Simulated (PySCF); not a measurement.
From computed data to an observable: chemical shift, span and skew from a shielding tensor

Al(Cl)3(NH3) (AlCl3H3N), SMILES N.[Al]([Cl])([Cl])[Cl] (of its parts, which are bonded in the computed structure), neutral, multiplicity 1. Atoms are numbered in the order given.

```xyz
8

Al     0.0000     0.0000     0.0156
Cl    -1.8098     1.0449     0.4100
Cl     1.8098     1.0449     0.4100
Cl     0.0000    -2.0898     0.4100
N      0.0000     0.0000    -2.0036
H      0.0000    -0.9591    -2.3628
H      0.8306     0.4795    -2.3628
H     -0.8306     0.4795    -2.3628
```

The structure is a stationary point at B3LYP-D3(BJ)/def2-SVP. The isomer is the one that the SMILES or the coordinates give; other isomers of the formula were not compared.

GIAO shieldings from PBE0/pcSseg-1 run with PySCF, non-relativistic, no solvent. The symmetric part of the tensor of N5 has the principal values 212.0, 212.0, 230.1 ppm. The same nucleus in NH3 has σ = 267.4 ppm at this level (PySCF, at its B3LYP-D3(BJ)/def2-TZVP geometry). Without spin–orbit terms, shifts of atoms bonded to Cl or Br come out too high.

**Question.** Work out the isotropic shielding, the ¹⁵N shift against NH3, the span and the skew.

**Answer.** 
σ(iso) = (σ11 + σ22 + σ33)/3 = 218.0 ppm. δ = σ(ref) − σ(iso) = 267.4 − (218.0) = 49.4 ppm.
Span Ω = σ33 − σ11 = 18.1 ppm. Skew κ = 3(σ(iso) − σ22)/Ω = 1.00, an axial tensor. Tumbling in solution averages the tensor to δ; in a static solid the shielding alone would spread this spin-1/2 line over Ω.
